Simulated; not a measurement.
The gradient vanishes at this geometry of H6S2Si2 (drawn as S[SiH2][SiH2]S) (point group C1).

```xyz
10

S      2.1713     0.0243    -1.7664
Si     0.4223    -0.8101    -0.8150
Si    -0.1597     0.3340     1.1738
S     -2.1266     1.2222     1.0536
H      1.6728     1.2822    -1.8355
H      0.8236    -2.2220    -0.5230
H     -0.7586    -0.8345    -1.7381
H      0.7423     1.5081     1.3809
H     -0.0337    -0.5758     2.3590
H     -2.7537     0.0714     0.7108
```
Charge 0, spin multiplicity 1.

**Question.** A frequency calculation with PBE/def2-TZVP, restricted as run follows. What does it show?

**Answer.** First-order saddle, 44i cm⁻¹. Vibrational wavenumbers (cm⁻¹): 44i, 98, 112, 174, 192, 360 (the lowest ones). The lowest imaginary mode moves mainly H8, H9, H10, H7, H6. Stepping along it and relaxing lowers the energy by 1.80 kcal/mol: the bonds are kept (that point against this one: another conformation, S–Si–Si–S torsions 49° against 119°), and the point group is then C1 (minimum).
